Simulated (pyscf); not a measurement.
This saddle point was located with ωB97X-D3(BJ)/def2-SVP in PySCF.

```
Sn
N 1 2.0216
H 2 1.0180 1 113.86
H 2 1.0183 3 108.33 1 126.45
N 1 2.0255 2 112.87 3 25.00
H 5 1.0177 1 115.08 2 79.26
H 5 1.0182 6 108.37 1 -128.83
N 1 2.0293 2 106.26 3 148.36
H 8 1.0184 1 113.32 2 -157.03
H 8 1.0187 9 107.68 1 126.78
N 1 2.0409 2 108.01 3 -91.11
H 11 1.0206 1 115.13 2 12.17
H 11 1.4755 12 102.41 1 153.51
Ge 13 1.6133 11 80.45 12 110.11
H 14 1.5485 13 133.88 11 -71.36
H 14 1.5512 15 105.98 11 -106.81
```
Charge 0, spin multiplicity 1.

Surface: singlet, charge 0. Lowest wavenumbers (cm⁻¹): 1631i, 28, 53, 76, 123.

Which two sides does it connect, and which bonds change?

H₂N–Sn(NH₂)(NH₂)–NH₂ + germylene (GeH₂) [singlet] <-> H₂N–Sn(NH₂)(NH₂)–NH–GeH₃, an insertion read from left to right: H–N broken and Ge–N, Ge–H formed. At ωB97M-D3(BJ)/def2-TZVP it lies +20.0 kcal/mol from the left side and +58.5 kcal/mol from the right (each side as separated species at their lowest minima found). On the reactant side the descent ends in an adduct with a Ge–N contact (not fully relaxed), 36.3 kcal/mol under the separated species and 52.1 kcal/mol under the saddle at ωB97X-D3(BJ)/def2-TZVP. What is counted as formed (Ge–N) is already present as a longer contact in the reactant adduct; forming that adduct is a step of its own. At ωB97X-D3(BJ)/def2-TZVP the barrier from the zero used here is 15.8 kcal/mol. One saddle was located; it need not be the lowest between these sides. Elements up to Kr have no core potential and no relativistic terms here. Elements past Kr carry the def2 core potentials, without spin-orbit coupling.
